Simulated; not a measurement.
All-electron atom: Hs4+ in [Rn] 5f14 6d4. All-electron calculation, scalar-relativistic Kohn-Sham, r2SCAN, spin-polarised, spherical densities, finite nucleus; open shells are filled with parallel spins first (spin-orbit coupling, left out, can overturn this in heavy ions); meta-GGA in the generalised Kohn-Sham scheme; Fermi nuclear charge, rms radius 5.97 fm (estimated from 0.836 A^(1/3) + 0.57 fm). Program: a radial shooting solver on a logarithmic mesh with Libxc functionals.

Local quantities along the radius. ELF = 1/(1 + alpha^2) is the electron localisation function; alpha = (tau - tau_W)/tau_unif compares the Pauli kinetic energy density with that of the uniform gas (summed over spins); -r V(r) is the screened charge that the Kohn-Sham potential of spin up presents (atomic units). tau is taken from the large components.

r (bohr)     ELF    alpha  -r V(r)
0.0006232  1.000  0.01339    107.5
0.0007255  1.000  0.01472    107.5
0.0008446  1.000  0.01630    107.3
0.0009754  1.000  0.01811    107.2
0.001136   1.000  0.02043    107.1
0.001322   0.999  0.02331    106.9
0.001527   0.999  0.02672    106.8
0.001777   0.999  0.03128    106.5
0.002069   0.999  0.03721    106.3
0.00239    0.998  0.04460    106.0
0.002782   0.997  0.05509    105.7
0.003239   0.995  0.06962    105.3
0.00374    0.992  0.08897    104.9
0.004354   0.986   0.1184    104.4
0.005069   0.974   0.1623    103.9
0.005854   0.952   0.2250    103.3
0.006815   0.904   0.3257    102.6
0.007934   0.813   0.4798    101.8
0.009163   0.677   0.6908    100.9
0.01067    0.511   0.9779    99.78
0.01242    0.385    1.265    98.60
0.01434    0.335    1.408    97.41
0.0167     0.362    1.328    95.99
0.01944    0.462    1.079    94.38
0.02245    0.590   0.8337    92.73
0.02613    0.700   0.6544    90.77
0.03042    0.751   0.5759    88.58
0.03513    0.737   0.5972    86.30
0.0409     0.645   0.7419    83.64
0.04761    0.485    1.031    80.71
0.05499    0.365    1.319    77.74
0.06402    0.366    1.316    74.38
0.07452    0.496    1.007    70.99
0.08607    0.639   0.7515    67.50
0.1002     0.698   0.6583    63.56
0.1166     0.626   0.7725    59.37
0.1347     0.449    1.108    55.21
0.1568     0.331    1.421    50.69
0.1826     0.429    1.155    46.50
0.2108     0.615   0.7908    42.45
0.2455     0.707   0.6440    38.16
0.2858     0.648   0.7363    33.91
0.33       0.448    1.110    30.00
0.3842     0.287    1.576    26.23
0.4473     0.400    1.225    22.78
0.5165     0.599   0.8182    19.77
0.6013     0.648   0.7376    16.70
0.7        0.577   0.8568    13.87
0.8085     0.487    1.026    11.63
0.9412     0.454    1.097    9.755
1.096      0.497    1.007    8.316
1.265      0.551   0.9029    7.274
1.473      0.562   0.8822    6.471
1.715      0.510   0.9809    5.874
1.981      0.410    1.200    5.399
2.306      0.273    1.631    4.947
2.684      0.142    2.463    4.629
3.1        0.055    4.131    4.470
3.609      0.014    8.444    4.344
4.201      0.002    21.31    4.216
4.852      0.000    64.20    4.116
5.648      0.000    270.0    4.047

On this mesh the ELF has minima near r = 0.014, 0.055, 0.16, 0.38, 0.94 bohr, which separate the shells, and maxima near 0.030 (0.75), 0.10 (0.70), 0.25 (0.71), 0.60 (0.65), 1.5 (0.56).

The calculation behind this took 0.4 s of wall time on one thread (processor not recorded).
